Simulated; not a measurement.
Ideal-gas functions of `B/N=C(/F)S` at 500 K and 1 bar, from a frequency run at PBE0-D4/def2-TZVP.

Molar mass 90.92 g/mol, point group Cs (symmetry number 1), electronic degeneracy 1, moments of inertia 75.191, 173.337, 244.107 u Å². Harmonic wavenumbers (cm⁻¹, unscaled): 82, 182, 205, 347, 436, 489, 605, 672, 914, 923, 985, 1095, 1167, 1313, 1982, 2574, 2656, 2724.

Use S(trans) = R[1.5 ln M + 2.5 ln T − 1.1517]; rotational temperatures θ = 24.2544 K / I; S(rot) = R[ln(√π/σ · √(T³/θAθBθC)) + 1.5]; for each mode x = 1.438777 ν̃/T, S = R[x/(eˣ − 1) − ln(1 − e⁻ˣ)] and H = RT x/(eˣ − 1); 1 cm⁻¹ = 0.0119627 kJ/mol; R = 8.31446 J/(mol·K).

By hand: the entropy, in J/(mol·K).

Translation 175.8. Rotation: θ = 0.3226, 0.1399, 0.0994 K, giving 117.2. Vibration, mode by mode: 20.34, 13.79, 12.82, 8.66, 6.95, 6.13, 4.68, 4.02, 2.32, 2.27, 1.97, 1.54, 1.30, 0.93, 0.19, 0.04, 0.03, 0.03, in all 88.0. Electronic 0.0. Sum 381.0 J/(mol·K).

By hand: H − E and G − E in kJ/mol, counted from the electronic energy.

Zero-point energy ½ × 19351 × 0.0119627 = 115.7; thermal vibration 23.2; translation, rotation and pV give 4 RT = 16.6. H − E = 155.5 kJ/mol, and G − E = 155.5 − 500 × 381.0/1000 = -35.0 kJ/mol.

Vibration gives 23 % of the entropy, 20.3 J/(mol·K) of it from the mode under 150 cm⁻¹: soft modes count most, and the harmonic formula is weakest for them. The sum counts one conformer and one mirror image; others add a mixing term.

Wall-clock times of runs on this molecule (8 atoms): PBE0-D4/def2-TZVP relaxation, 40 s; PBE0-D4/def2-TZVP vibrational analysis, 1.8 min. They ran on 2 threads of Arm Neoverse V2. The hosts were shared with other jobs. The program was a development build.
